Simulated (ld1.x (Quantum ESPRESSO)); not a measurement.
# uranium: variants of one TM semilocal potential

Base potential:

- Element: U
- Generator: ld1.x (Quantum ESPRESSO) 7.5
- Type: norm-conserving Troullier–Martins (semilocal form)
- Functional: BLYP
- Relativity: scalar-relativistic
- Frozen core: [Xe] 4f14 5d10
- Valence charge: 14
- Reference configuration: 5f3 6s2 6p6 6d1 7s1 7p0 (charge +1)
- Partial waves: 6s (bound): rc 1.75 bohr; 6p (bound): rc 2.60 bohr; 6d (bound): rc 4.05 bohr; 5f (bound): rc 1.20 bohr
- Local potential: the f channel
- Core correction: Bessel-smoothed model core, default radius (core density twice the valence density)

Occupied shells without a wave of their own: 7s. They enter only through the test configuration that unscreens the potential, and ld1.x also counts them in the model core charge.

Cutoffs, loose and tight: the cutoffs (Ry, on a coarse ladder) from which the occupation-weighted sum of valence levels, in a spherical-Bessel basis at the reference potential, stays within 10 and 1 mRy of its value at 400 Ry. They do not see the model core or the augmentation charge, which bear on the density cutoff. Test errors are all-electron minus pseudo excitation energies from the reference, over the configurations 5f3 6s2 6p6 6d1 7s2 7p0; 5f3 6s2 6p6 6d1 7s0 7p0; 5f3 6s2 6p6 6d0 7s0 7p0; 5f4 6s2 6p6 6d1 7s0 7p0; 5f3 6s2 6p6 6d1 7s0 7p2; 5f3 6s2 6p6 6d1.5 7s1.5 7p0; 5f3 6s1 6p6 6d1 7s2 7p0. A dash means not determined; rows that change the core or the reference have their own tests. The largest error is taken over the tests solved by every variant that gives reliable tests at all: 5f3 6s1 6p6 6d1 7s2 7p0; 5f3 6s2 6p6 6d0 7s0 7p0; 5f3 6s2 6p6 6d1 7s0 7p0; 5f4 6s2 6p6 6d1 7s0 7p0.

With those shells counted twice in exchange and correlation these files are broken, and their errors move erratically; no question is asked of them.

A true bound ghost makes a file unfit for plane-wave use even where its test errors are small: the radial tests pick states by their node count and pass the ghost by. Where a test does run into it, the solver fails or the error is huge.

A semilocal file is local in each channel, so a ghost entry of none says nothing of the separable form that plane-wave codes build from it.

| change | outcome | cutoff, loose | cutoff, tight | bound ghosts | largest test error (meV) |
| --- | --- | --- | --- | --- | --- |
| base | generated, misses its reference levels by 0.17 eV | 120 Ry | 160 Ry | none | -455 |
| wave 6p (bound): rc 2.60 bohr becomes 6p (bound): rc 1.78 bohr | generated, misses its reference levels by 0.17 eV | 120 Ry | 160 Ry | none | -457 |
| wave 6p (bound): rc 2.60 bohr becomes 6p (bound): rc 2.08 bohr | generated, misses its reference levels by 0.17 eV | 120 Ry | 160 Ry | none | -457 |
| wave 6p (bound): rc 2.60 bohr becomes 6p (bound): rc 2.26 bohr | generated, misses its reference levels by 0.17 eV | 120 Ry | 160 Ry | none | -457 |
| wave 6p (bound): rc 2.60 bohr becomes 6p (bound): rc 2.62 bohr | generated, misses its reference levels by 0.17 eV | 120 Ry | 160 Ry | none | -455 |
| wave 6p (bound): rc 2.60 bohr becomes 6p (bound): rc 2.96 bohr | generated, misses its reference levels by 0.17 eV | 120 Ry | 160 Ry | none | -452 |
| wave 6p (bound): rc 2.60 bohr becomes 6p (bound): rc 3.28 bohr | generated, misses its reference levels by 0.17 eV | 120 Ry | 160 Ry | p | -449 |
| wave 6p (bound): rc 2.60 bohr becomes 6p (bound): rc 3.54 bohr | generated, misses its reference levels by 0.17 eV | 120 Ry | 160 Ry | p | -448 |
| wave 6p (bound): rc 2.60 bohr becomes 6p (bound): rc 3.88 bohr | generated, misses its reference levels by 0.17 eV | 120 Ry | 160 Ry | p | -450 |

Reading the sweep of the p radius (base included, trends over the rows without a ghost): The loose cutoff stays near 120 Ry. Bound ghosts are found at 3.28, 3.54, 3.88 bohr.

Cost: 9 timed runs behind this took 1.9 to 4.2 s of wall time each (median 2 s), on one thread (processor not recorded).
